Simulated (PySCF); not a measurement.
CH₄NO, SMILES [OH+]=CN, charge +1. Heavy atoms are numbered as in [NH2:1][CH:2]=[OH+:3]. Hydrogens are named by the atom that carries them.

Coordinates come from a B3LYP-D3(BJ)/def2-TZVP optimisation. The isomer is the one that the SMILES or the coordinates give; other isomers of the formula were not compared. One conformer was computed; it need not be the lowest.

Level of theory: PySCF with PBE/def2-TZVPD.

Mulliken values depend strongly on the basis, most of all with diffuse functions as here. ESP charges are fitted to the potential on shells at 1.4 to 2.0 van der Waals radii. Atomic charges (e), one atom of each kind:

```json
[
 {"atom": "N1 (NH2)", "Mulliken": "-0.08", "IAO": "-0.36", "ESP fit": "-0.62", "meta-Löwdin": "-0.26"},
 {"atom": "C2 (CH)", "Mulliken": "0.25", "IAO": "0.32", "ESP fit": "0.42", "meta-Löwdin": "0.33"},
 {"atom": "O3 (OH)", "Mulliken": "-0.23", "IAO": "-0.31", "ESP fit": "-0.34", "meta-Löwdin": "-0.28"},
 {"atom": "H on N1", "Mulliken": "0.20", "IAO": "0.34", "ESP fit": "0.44", "meta-Löwdin": "0.30"},
 {"atom": "H on C2", "Mulliken": "0.29", "IAO": "0.24", "ESP fit": "0.20", "meta-Löwdin": "0.20"},
 {"atom": "H on O3", "Mulliken": "0.33", "IAO": "0.42", "ESP fit": "0.47", "meta-Löwdin": "0.39"}
]
```
